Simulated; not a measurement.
Species: the nobelium ion No2+. Configuration: [Rn] 5f13 7p1 (not the ground configuration). All-electron calculation, scalar-relativistic Kohn-Sham, BLYP, spin-unpolarised, spherical densities, finite nucleus; Fermi nuclear charge, rms radius 5.9 fm (estimated from 0.836 A^(1/3) + 0.57 fm). Program: a radial shooting solver on a logarithmic mesh with Libxc functionals.

Unscreened Slater integrals over Kohn-Sham orbitals (cm^-1).

\begin{tabular}{lr}
integral & value \\ \hline
F0(7p,7p) & 50116 \\
F2(7p,7p) & 27763 \\
F0(7p,5f) & 64753 \\
F2(7p,5f) & 10680 \\
G2(7p,5f) & 2877.2 \\
G4(7p,5f) & 2565.1 \\
F0(7p,6p) & 62638 \\
F2(7p,6p) & 15854 \\
G0(7p,6p) & 2914.4 \\
G2(7p,6p) & 4062.8 \\
F0(7p,6s) & 64022 \\
G1(7p,6s) & 5417.9 \\
F0(5f,5f) & 198160 \\
F2(5f,5f) & 98061 \\
F4(5f,5f) & 64053 \\
F6(5f,5f) & 47061 \\
F0(5f,6p) & 150040 \\
F2(5f,6p) & 63670 \\
G2(5f,6p) & 39158 \\
G4(5f,6p) & 29171 \\
F0(5f,6s) & 176890 \\
G3(5f,6s) & 52975 \\
F0(6p,6p) & 130580 \\
F2(6p,6p) & 71354 \\
F0(6p,6s) & 144120 \\
G1(6p,6s) & 86831 \\
F0(6s,6s) & 165300 \\
\end{tabular}

Derived for the open shells (J is the average intra-shell exchange parameter used in DFT+U). 5f: F4/F2 = 0.653, F6/F2 = 0.480, J = (286 F2 + 195 F4 + 250 F6)/6435 = 8128 cm^-1. 7p: J = F2/5 = 5553 cm^-1.

Cost: the run behind this took 0.18 s of wall time on one thread (processor not recorded).
